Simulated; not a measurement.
The gradient vanishes at this geometry of H10Si5 (drawn as [SiH3][SiH]1[SiH2][SiH2][SiH2]1).

```xyz
15

Si     1.9174    -0.6219    -1.4679
Si     0.4460     0.9911    -0.6292
Si     0.2857     0.8109     1.7139
Si    -1.3676    -0.8285     1.3699
Si    -1.7693     0.1950    -0.7111
H      1.5925    -1.9443    -0.8677
H      1.7961    -0.7307    -2.9470
H      3.3258    -0.2815    -1.1293
H      0.7449     2.3265    -1.2212
H      1.5046     0.4732     2.4985
H     -0.3312     2.0420     2.2843
H     -2.4827    -0.9545     2.3469
H     -0.7365    -2.1638     1.1743
H     -2.1966    -0.6366    -1.8692
H     -2.7292     1.3232    -0.5452
```
Charge 0, spin multiplicity 1.

### Question
A frequency calculation with PBE0/def2-TZVP, restricted follows. What does it show?

### Answer
Minimum. Harmonic wavenumbers (cm⁻¹): 62, 80, 98, 101, 194, 306, 337, 372, 402, 417, 420, 439 (the lowest ones).
